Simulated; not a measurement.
H$_{2}$MoO$_{4}$, charge +1, doublet, geometry from GFN2-xTB (such geometries of metal compounds can be far from the true shape) (the multiplicity is a formal guess) (all electrons, no relativity); CAM-B3LYP/3-21G run with an electronic-structure code.

This input is right and runs as meant.

The input:
Input:
```yaml
crystal:
  periodic: [false, false, false]
  atoms:
    - {symbol: Mo, position_ang: [0.02200541, 0.00039850, 0.00270711]}
    - {symbol: O, position_ang: [1.14949341, 0.77607800, -0.94994252]}
    - {symbol: O, position_ang: [0.91200316, -0.73874567, 1.20354810]}
    - {symbol: O, position_ang: [-0.79524659, -1.18535165, -0.92150949]}
    - {symbol: H, position_ang: [-1.18774506, -1.89469755, -1.46376796]}
    - {symbol: O, position_ang: [-1.03658332, 1.15217843, 0.69615754]}
    - {symbol: H, position_ang: [-1.57381537, 1.84468753, 1.12404044]}
basis:
  gaussian:
    orbitals: 3-21G.json
hamiltonian:
  xc: cam_b3lyp
total_charge: 1
magnetization: {spin_polarized: true, initial_magnetization: 1}
```
The basis file holds 3-21G in the JSON format of the Basis Set Exchange.

It converges to -4259.22036 Eh.

Edit:
```diff
 total_charge: 1
-magnetization: {spin_polarized: true, initial_magnetization: 1}
+magnetization: {spin_polarized: true, initial_magnetization: 2}
```

### Question
What happens when this is run?

### Answer
initial_magnetization was given the multiplicity, not the unpaired electrons. The program stops before any SCF cycle: `Error: a molecule whose nuclei and cores have a total charge of 76 cannot have a net charge of 1 together with 2 unpaired electrons`.

Edit:
```diff
   atoms:
-    - {symbol: Mo, position_ang: [0.02200541, 0.00039850, 0.00270711]}
+    - {symbol: Mo, position: [0.02200541, 0.00039850, 0.00270711]}
```

### Question
What does the program do after this edit?

### Answer
position was typed without its unit. The program stops before any SCF cycle: `Error: invalid value for 'crystal.atoms': an atom of a molecule in open space has symbol and position_ang alone`.

Edit:
```diff
 crystal:
-  periodic: [false, false, false]
+  periodic: [true, true, true]
   atoms:
```

### Question
What does the program do after this edit?

### Answer
periodic was left true beside a Gaussian basis. The program stops before any SCF cycle: `Error: YAML parse error: error: line 2 column 3: crystal: missing field 'lattice' (a structure is typed as 'lattice' and 'atoms', a molecule's as 'atoms' in Å alone, or read from a run's directory, 'checkpoint')`.

Edit:
```diff
   xc: cam_b3lyp
-total_charge: 1
+total_charge: 2
 magnetization: {spin_polarized: true, initial_magnetization: 1}
```

### Question
Predict the outcome of the edited job.

### Answer
The charge was typed as 2. The program stops before any SCF cycle: `Error: a molecule whose nuclei and cores have a total charge of 76 cannot have a net charge of 2 together with 1 unpaired electrons`.
